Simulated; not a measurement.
Species: Ac2+. Configuration: [Rn] 7s1.

All-electron calculation, scalar-relativistic Kohn-Sham, LB94 model potential, spin-polarised, spherical densities, finite nucleus; open shells are filled with parallel spins first (spin-orbit coupling, left out, can overturn this in heavy ions); Fermi nuclear charge, rms radius 5.6697 fm. Program: a radial shooting solver on a logarithmic mesh with Libxc functionals.

Energy parts (hartree):
kinetic: 29866.3050
electron-nucleus: -64724.7234
Hartree: 9611.5338
(The LB94 potential has no energy functional, so no total or exchange-correlation energy is given.)

Orbitals (lengths in bohr, moments of r in powers of bohr; <r^-3> diverges for s and p1/2; r(max) is where P^2 peaks):
\begin{tabular}{lrrrrrr}
orbital & occ. & eigenvalue (hartree) & r(max) & <r^-3> & <r> & <1/r> \\ \hline
1s up & 1 & -3944.679 & 0.008610 & - & 0.01431 & 115.8 \\
1s down & 1 & -3944.679 & 0.008610 & - & 0.01431 & 115.8 \\
2s up & 1 & -729.6435 & 0.05075 & - & 0.06012 & 27.28 \\
2s down & 1 & -729.6431 & 0.05075 & - & 0.06012 & 27.28 \\
2p up & 3 & -613.4047 & 0.04298 & 41550 & 0.05552 & 23.20 \\
2p down & 3 & -613.4043 & 0.04298 & 41550 & 0.05552 & 23.20 \\
3s up & 1 & -182.8040 & 0.1434 & - & 0.1551 & 10.08 \\
3s down & 1 & -182.8036 & 0.1434 & - & 0.1551 & 10.08 \\
3p up & 3 & -150.2395 & 0.1454 & 9940 & 0.1585 & 8.921 \\
3p down & 3 & -150.2392 & 0.1454 & 9940 & 0.1585 & 8.921 \\
3d up & 5 & -120.4039 & 0.1186 & 1138 & 0.1439 & 8.313 \\
3d down & 5 & -120.4036 & 0.1186 & 1138 & 0.1439 & 8.313 \\
4s up & 1 & -46.00572 & 0.3205 & - & 0.3380 & 4.371 \\
4s down & 1 & -46.00537 & 0.3205 & - & 0.3380 & 4.371 \\
4p up & 3 & -35.39333 & 0.3411 & 2543 & 0.3627 & 3.876 \\
4p down & 3 & -35.39307 & 0.3412 & 2543 & 0.3627 & 3.876 \\
4d up & 5 & -24.15904 & 0.3450 & 263.9 & 0.3772 & 3.505 \\
4d down & 5 & -24.15880 & 0.3450 & 263.9 & 0.3772 & 3.505 \\
4f up & 7 & -12.06403 & 0.3018 & 58.16 & 0.3776 & 3.162 \\
4f down & 7 & -12.06375 & 0.3018 & 58.16 & 0.3776 & 3.162 \\
5s up & 1 & -10.49265 & 0.6714 & - & 0.7114 & 1.957 \\
5s down & 1 & -10.49214 & 0.6714 & - & 0.7115 & 1.957 \\
5p up & 3 & -7.25374 & 0.7471 & 580.7 & 0.8023 & 1.687 \\
5p down & 3 & -7.25367 & 0.7472 & 580.6 & 0.8024 & 1.687 \\
5d down & 5 & -3.74690 & 0.8565 & 47.38 & 0.9553 & 1.379 \\
5d up & 5 & -3.74671 & 0.8564 & 47.39 & 0.9554 & 1.379 \\
6s down & 1 & -2.23909 & 1.443 & - & 1.576 & 0.8362 \\
6s up & 1 & -2.23750 & 1.442 & - & 1.570 & 0.8388 \\
6p down & 3 & -1.45691 & 1.732 & 95.28 & 1.935 & 0.6668 \\
6p up & 3 & -1.44645 & 1.724 & 97.92 & 1.914 & 0.6746 \\
7s down & 0 & -0.74582 & 3.297 & - & 3.533 & 0.3601 \\
7s up & 1 & -0.70068 & 3.284 & - & 3.555 & 0.3583 \\
\end{tabular}

The highest occupied level is 7s up at -19.066 eV. The configuration is held as typed, so some empty levels lie below it. The density falls to 0.001 e/bohr^3 at r = 4.46 bohr. The electron density at the nucleus is 5.316e+06 e/bohr^3 (large components only). Spin moment in Bohr magnetons: 1. Summed over all electrons, <r^2> = 65.97 bohr^2, which gives a Langevin (diamagnetic) susceptibility term of -52.2 x 10^-6 cm^3/mol. The spin density at the nucleus is 205.4 e/bohr^3 (1s 0.9, 2s 0.3, 3s 0.1, 4s 0.2, 5s 0.6, 6s 6.4, 7s 196.8).

Time and hardware: the calculation behind this took 2.2 s on one thread (processor not recorded).
